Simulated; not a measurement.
Polarisabilities and homonuclear dispersion coefficients (atomic units). Method: non-relativistic Kohn-Sham, PBE, spin-polarised, spherical densities, point nucleus; open shells are filled with parallel spins first (spin-orbit coupling, left out, can overturn this in heavy ions); computed with a radial shooting solver on a logarithmic mesh with Libxc functionals. Response by self-consistent Sternheimer equations with the Hartree and adiabatic LDA kernel. For heavy and open-shell atoms this level of theory can miss by tens of per cent. "Uncoupled" leaves out the induced potential. Quadrupole and octupole values are given only where no p, d or f shell is open. The Sternheimer factor gamma scales a distant field gradient at the nucleus by 1 - gamma.

species      configuration  alpha1 (bohr^3)  alpha1, uncoupled  alpha2 (bohr^5)  alpha3 (bohr^7)      C6      C8  Sternheimer gamma  recommended alpha1
Ti            [Ar] 3d2 4s2            101.4              193.8                -                -    1163       -                  -           87 +/- 10
Cm        [Rn] 5f7 6d1 7s2            212.8              437.6                -                -    3844       -                  -          144 +/- 25
U         [Rn] 5f3 6d1 7s2            235.5              491.6                -                -       -       -                  -          129 +/- 17
Hf       [Xe] 4f14 5d2 6s2            119.8              247.6                -                -    1680       -                  -           103 +/- 6
H                      1s1            5.620              5.464            24.76            271.6   8.668   211.5              0.378   4.50711 +/- 3e-05
Ac            [Rn] 6d1 7s2            260.1              538.6                -                -    5359       -                  -          203 +/- 12
Nb2+              [Kr] 4d3            11.08              15.16                -                -   57.45       -                  -                   -
Cf+          [Rn] 5f10 7s1            113.6              154.3                -                -    1139       -                  -                   -
He+                    1s1           0.3120             0.3095           0.2982           0.7258  0.1163  0.6269              0.177                   -

Recommended values: Schwerdtfeger and Nagle, table of static dipole polarisabilities (2023 update), measured or computed.

Beside tabulated values, note that relativity, absent from the non-relativistic runs, is large for the heavy elements.

Timing: 9 timed runs behind this needed 0.06 to 2.6 s of wall time each (median 1.8 s), on one thread (processor not recorded).
